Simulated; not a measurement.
Reactions of C2H6Mg (`C[CH2][MgH]`).

Computed with an electronic-structure code on PBE0-D4/def2-TZVP structures; ΔE is electronic, products minus reactants. CBS: MP2 limit from def2 TZ/QZ plus the TZ coupled-cluster correction, frozen cores. This one scheme is used for every species, atoms too. Functionals use def2-TZVPP. Open shells (•) are unrestricted, without spin–orbit coupling. Elements past krypton have def2 core potentials. For Br, Ge, In, Mg, Sb, Se outer-core shells are correlated without core-valence functions, so the limit isn't a true one: a few kJ/mol of doubt a bond, and 10 to 20 or more in all where bonds break to atoms. Scalar relativity is left out up to krypton. One conformer a species, not always the lowest.

| reaction | CCSD(T)/CBS(def2) (eV) |
| --- | --- |
| `C[CH2][MgH]` + H• → `C[CH2][Mg]`• + H₂ | -1.53 |
| `C[CH2][MgH]` + `[CH3][In]([SH])[Br]` → `C[CH2][Mg][Br]` + `[CH3][InH][SH]` | -0.74 |
| `C[CH2][MgH]` + `C[CH2][GeH2][Cl]` → `C[CH2][Mg][CH2]C` + `[Cl][GeH3]` | ? |
| `C[CH2][MgH]` + `CCC(C)CS` → `[MgH][SH]` + `CCCC(C)CC` | -1.84 |
| `C[CH2][MgH]` + `[OH][Al]([Cl])[Cl]` → `CC[O][Al]([Cl])[Cl]` + `[MgH2]` | 0.56 |
| `C[CH2][MgH]` + `C1[SiH2][Se]1` → `C[SiH]1C[Se]1` + `[CH3][MgH]` | ? |
| `C[CH2][MgH]` + `CO[CH2][SbH2]` → `C[O][MgH]` + `CC[CH2][SbH2]` | ? |
| `C[CH2][MgH]` + `CC(N)F` → `[F][MgH]` + `CCC(C)N` | -2.31 |
| `C[CH2][MgH]` + `O[SiH]1CN1` → `C[CH2][Mg][OH]` + `C1N[SiH2]1` | -0.26 |
| `C[CH2][MgH]` + stibine → `C[CH2][SbH2]` + `[MgH2]` | -0.09 |

Q: Fill in the missing values. (Best estimate.)

A: the program gave: `C[CH2][MgH]` + `C[CH2][GeH2][Cl]` → `C[CH2][Mg][CH2]C` + `[Cl][GeH3]`: +0.26 eV; `C[CH2][MgH]` + `C1[SiH2][Se]1` → `C[SiH]1C[Se]1` + `[CH3][MgH]`: -0.78 eV; `C[CH2][MgH]` + `CO[CH2][SbH2]` → `C[O][MgH]` + `CC[CH2][SbH2]`: -2.15 eV.

Largest T1 diagnostic: 0.014, for `[SbH3]`.

Wall-clock times of runs on species here (2 to 23 atoms): PBE0-D4/def2-TZVPP single point (29 runs), 0.05 to 8.6 s each on 2 to 4 threads, plus one NVIDIA H100 GPU for 3 of the runs; PBE0-D4/def2-TZVP vibrational analysis (24 runs), 0.15 s to 5 min each on 2 to 4 threads, plus one NVIDIA H100 GPU for one of the runs. They ran on various AMD EPYC, Arm Neoverse and Intel Xeon processors (where recorded). Some hosts and some GPUs were shared, so the times are rough. The program was a development build.
